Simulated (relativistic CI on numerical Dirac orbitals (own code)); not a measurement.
## Energy levels of Bk⁷¹⁺

Computed by Dirac-Coulomb-Breit CI, separate exchange-only KLI orbitals for each configuration, model QED (radiative potential, 1s self-energy scaled to tabulated hydrogen-like ionisation energies), unscaled Slater integrals (own radial code, finite nucleus).

Configuration list (outside the closed core [Ne]): 3s2 3p6 3d8, 3s2 3p5 3d9, 3s2 3p4 3d10, 3s 3p6 3d9, 3p6 3d10, 3s 3p5 3d10, 3s2 3p6 3d7 4s, 3s2 3p6 3d7 4p, 3s2 3p4 3d9 4s, 3s2 3p6 3d7 4d, 3s2 3p5 3d8 4s, 3s2 3p4 3d9 4p, 3s2 3p6 3d7 4f, 3s2 3p4 3d9 4d, 3s2 3p5 3d8 4p, 3s2 3p6 3d6 4s2. Levels of other configurations are missing.

The lowest level is 3s2 3p6 3d8 3F_4, with 83 % of that term; Hund's rules for 3s2 3p6 3d8 give 3F with J = 4, in agreement.

```
No.   Configuration  Term  J   E (eV)    %  Lifetime (s)                 jj configuration (%)
  1     3s2 3p6 3d8    3F  4     0.00   83                                      3d5/2^4 (100)
  2     3s2 3p6 3d8    1D  2    13.30   48      8.57e+00                        3d5/2^4 (100)
  3     3s2 3p6 3d8    1S  0    43.58   56      3.33e-02                        3d5/2^4 (100)
  4     3s2 3p6 3d8    3F  3   242.54  100      5.86e-09                3d3/2^3 3d5/2^5 (100)
  5     3s2 3p6 3d8    3P  2   256.48   51      1.03e-08                3d3/2^3 3d5/2^5 (100)
  6     3s2 3p6 3d8    1G  4   262.32   83      2.29e-08                3d3/2^3 3d5/2^5 (100)
  7     3s2 3p6 3d8    3P  1   264.86  100      8.05e-09                3d3/2^3 3d5/2^5 (100)
  8     3s2 3p6 3d8    3F  2   495.24   64      3.95e-09                3d3/2^2 3d5/2^6 (100)
  9     3s2 3p6 3d8    3P  0   530.56   56      3.47e-09                3d3/2^2 3d5/2^6 (100)
 10     3s2 3p5 3d9   3F°  4   767.91  100      6.43e-13                3p3/2^3 3d5/2^5 (100)
 11     3s2 3p5 3d9   1D°  2   782.40   49      2.93e-13                3p3/2^3 3d5/2^5 (100)
 12     3s2 3p5 3d9   3D°  3   805.27   75      1.48e-13                 3p3/2^3 3d5/2^5 (99)
 13     3s2 3p5 3d9   1P°  1   821.28   57      2.04e-13                3p3/2^3 3d5/2^5 (100)
 14     3s2 3p5 3d9   3D°  2  1031.70   54      2.17e-13        3p3/2^3 3d3/2^3 3d5/2^6 (100)
 15     3s2 3p5 3d9   3P°  0  1043.71  100      2.34e-13        3p3/2^3 3d3/2^3 3d5/2^6 (100)
 16     3s2 3p5 3d9   3F°  3  1044.78   55      2.20e-13         3p3/2^3 3d3/2^3 3d5/2^6 (99)
 17     3s2 3p5 3d9   3P°  1  1044.85   50      2.10e-13        3p3/2^3 3d3/2^3 3d5/2^6 (100)
 18    3s2 3p4 3d10    3P  2  1583.04   67      1.06e-13                        3p3/2^2 (100)
 19    3s2 3p4 3d10    1S  0  1613.38   66      1.00e-13                        3p3/2^2 (100)
 20     3s2 3p5 3d9   3P°  2  2033.54   48      1.95e-14          3p1/2 3p3/2^4 3d5/2^5 (100)
 21     3s2 3p5 3d9   3F°  3  2042.11   41      1.83e-14          3p1/2 3p3/2^4 3d5/2^5 (100)
 22     3s2 3p5 3d9   3F°  2  2253.37   74      4.01e-14  3p1/2 3p3/2^4 3d3/2^3 3d5/2^6 (100)
 23     3s2 3p5 3d9   3D°  1  2301.85   49      1.63e-14  3p1/2 3p3/2^4 3d3/2^3 3d5/2^6 (100)
 24      3s 3p6 3d9    3D  3  2400.41  100      1.80e-14                     3s 3d5/2^5 (100)
 25      3s 3p6 3d9    1D  2  2417.59   54      1.82e-14                      3s 3d5/2^5 (99)
 26      3s 3p6 3d9    3D  1  2647.82  100      1.85e-14             3s 3d3/2^3 3d5/2^6 (100)
 27      3s 3p6 3d9    3D  2  2655.23   54      2.13e-14              3s 3d3/2^3 3d5/2^6 (97)
 28    3s2 3p4 3d10    3P  1  2818.97  100      1.65e-14                  3p1/2 3p3/2^3 (100)
 29    3s2 3p4 3d10    1D  2  2839.26   65      1.41e-14                   3p1/2 3p3/2^3 (96)
 30  3s2 3p6 3d7 4s    5F  5  3149.90   53      3.60e-11                     3d5/2^3 4s (100)
 31  3s2 3p6 3d7 4s    3F  4  3155.20   42      7.57e-12                     3d5/2^3 4s (100)
 32     3s 3p5 3d10   3P°  2  3170.26  100      3.17e-14                     3s 3p3/2^3 (100)
 33  3s2 3p6 3d7 4s    3P  2  3171.16   51      1.39e-11                     3d5/2^3 4s (100)
 34  3s2 3p6 3d7 4s    1P  1  3173.26   32      8.90e-12                     3d5/2^3 4s (100)
 35  3s2 3p6 3d7 4s    3D  3  3182.10   53      1.06e-11                      3d5/2^3 4s (99)
 36  3s2 3p6 3d7 4s    1D  2  3185.28   31      6.35e-12                      3d5/2^3 4s (99)
 37     3s 3p5 3d10   1P°  1  3222.01   64      1.46e-14                     3s 3p3/2^3 (100)
 38  3s2 3p6 3d7 4p   3F°  4  3304.71   34      9.13e-12                  3d5/2^3 4p1/2 (100)
 39  3s2 3p6 3d7 4p   3G°  5  3307.04   37      1.13e-11                  3d5/2^3 4p1/2 (100)
 40  3s2 3p6 3d7 4p   3P°  1  3325.07   30      8.44e-12                  3d5/2^3 4p1/2 (100)
 41  3s2 3p6 3d7 4p   3D°  2  3325.99   29      1.23e-11                  3d5/2^3 4p1/2 (100)
 42  3s2 3p6 3d7 4p   3P°  2  3336.29   28      5.86e-12                   3d5/2^3 4p1/2 (99)
 43  3s2 3p6 3d7 4p   3F°  3  3337.67   27      8.16e-12                   3d5/2^3 4p1/2 (99)
 44  3s2 3p6 3d7 4s    5F  4  3394.92   72      2.60e-11             3d3/2^3 3d5/2^4 4s (100)
 45  3s2 3p6 3d7 4s    3F  3  3398.39   46      9.87e-12             3d3/2^3 3d5/2^4 4s (100)
 46  3s2 3p6 3d7 4s    5F  5  3402.81   40      2.36e-11             3d3/2^3 3d5/2^4 4s (100)
 47  3s2 3p6 3d7 4s    3F  4  3406.45   39      8.92e-12             3d3/2^3 3d5/2^4 4s (100)
 48  3s2 3p6 3d7 4s    5P  2  3411.40   33      1.27e-11             3d3/2^3 3d5/2^4 4s (100)
 49  3s2 3p6 3d7 4s    3D  1  3411.47   27      1.58e-11             3d3/2^3 3d5/2^4 4s (100)
 50  3s2 3p6 3d7 4s    5P  3  3413.11   53      2.68e-11             3d3/2^3 3d5/2^4 4s (100)
 51  3s2 3p6 3d7 4s    3H  6  3414.33  100      1.91e-11             3d3/2^3 3d5/2^4 4s (100)
 52  3s2 3p6 3d7 4s    3P  1  3416.31   48      9.72e-12             3d3/2^3 3d5/2^4 4s (100)
 53  3s2 3p6 3d7 4s    1H  5  3417.49   59      9.57e-12             3d3/2^3 3d5/2^4 4s (100)
 54  3s2 3p6 3d7 4s    3P  2  3418.39   45      7.08e-12              3d3/2^3 3d5/2^4 4s (99)
 55  3s2 3p6 3d7 4s    3P  0  3418.47  100      7.63e-12             3d3/2^3 3d5/2^4 4s (100)
 56  3s2 3p6 3d7 4s    3F  4  3427.77   64      1.42e-11             3d3/2^3 3d5/2^4 4s (100)
 57  3s2 3p6 3d7 4s    3F  3  3428.90   46      1.24e-11             3d3/2^3 3d5/2^4 4s (100)
 58  3s2 3p6 3d7 4s    1F  3  3433.54   41      1.06e-11              3d3/2^3 3d5/2^4 4s (99)
 59  3s2 3p6 3d7 4s    3F  2  3434.09   58      1.01e-11             3d3/2^3 3d5/2^4 4s (100)
 60  3s2 3p6 3d7 4s    3D  1  3460.58   89      8.79e-12             3d3/2^3 3d5/2^4 4s (100)
 61  3s2 3p6 3d7 4s    3D  2  3461.97   53      6.52e-12              3d3/2^3 3d5/2^4 4s (99)
 62  3s2 3p6 3d7 4p   5F°  3  3550.43   30      8.09e-14          3d3/2^3 3d5/2^4 4p1/2 (100)
 63  3s2 3p6 3d7 4p   5G°  4  3550.73   35      3.46e-13          3d3/2^3 3d5/2^4 4p1/2 (100)
 64  3s2 3p6 3d7 4p   3I°  5  3558.43   28      3.96e-13          3d3/2^3 3d5/2^4 4p1/2 (100)
 65  3s2 3p6 3d7 4p   5D°  4  3560.18   24      3.36e-14          3d3/2^3 3d5/2^4 4p1/2 (100)
 66  3s2 3p6 3d7 4p   3F°  2  3565.54   30      2.18e-13          3d3/2^3 3d5/2^4 4p1/2 (100)
 67  3s2 3p6 3d7 4p   3D°  1  3565.59   38      1.57e-13          3d3/2^3 3d5/2^4 4p1/2 (100)
 68  3s2 3p6 3d7 4p   5P°  2  3566.85   21      4.12e-13           3d3/2^3 3d5/2^4 4p1/2 (99)
 69  3s2 3p6 3d7 4p   3P°  0  3568.11   43      1.26e-11          3d3/2^3 3d5/2^4 4p1/2 (100)
 70  3s2 3p6 3d7 4p   3I°  6  3569.26   39      1.28e-11          3d3/2^3 3d5/2^4 4p1/2 (100)
```

Energies count from the lowest computed level; ° marks odd parity; lifetimes are radiative, by E1, M1, E2, M2 decay to levels of this space only. Filled j subshells are mostly left out of the jj labels.

The mean weight of the leading LS term, summed over parents, in these 70 levels is 56 %, and that of the leading jj configuration (from the same eigenvectors) 100 %, so jj coupling describes them better and the LS labels are nominal.

At this charge energies of transitions that change n are usually good to better than 1 %, and those within a shell (Δn = 0) to a few per cent.

LS names give the leading component of a level, which can be under half, so a name can repeat, a term be missing and a line seem to break the LS rules.

Cost: the calculation behind this took 0.67 s (wall time) on one thread (processor not recorded).
